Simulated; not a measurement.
`[BH2][Ga]([BH2])[F]` + `COCN` → `BNCOC` + `[BH2][GaH][F]`  (cleavage of the B–Ga bond)

Calculated with an electronic-structure code (gas phase, PBE0-D4/def2-TZVP geometries, no zero-point term in ΔE). CBS: MP2 limit from def2 TZ/QZ plus the TZ coupled-cluster correction, frozen cores. This one scheme is used for every species. Functionals use def2-TZVPP. B3LYP here is the variant with VWN-RPA as its local correlation; programs differ in this. For Ga outer-core shells are correlated without core-valence functions, which leaves a few kJ/mol of doubt a bond. Scalar relativity is left out up to krypton. One conformer a species, not always the lowest.

| level | ΔE (eV) |
| --- | --- |
| r2SCAN-D4 | -1.70 |
| B3LYP-D4 | -1.71 |
| r2SCAN | -1.70 |
| HF/CBS(def2) | -1.70 |

What does CCSD(T)/CBS give? (Best estimate.)

The program gave: -1.64 eV. The listed levels differ from it by -0.06, -0.07, -0.06, -0.06 eV.

Largest T1 diagnostic among the species: 0.014.

CCSD(T)/CBS has its own doubt, a few kJ/mol and more with outer-core shells, so smaller differences from it don't rank the levels.

Wall-clock times of runs on species here: PBE0-D4/def2-TZVP vibrational analysis (2 runs), 44 s to 2.8 min each. They ran on 2 threads of Arm Neoverse V2 or Intel Xeon at 2.7 GHz. Shared hosts; development build.
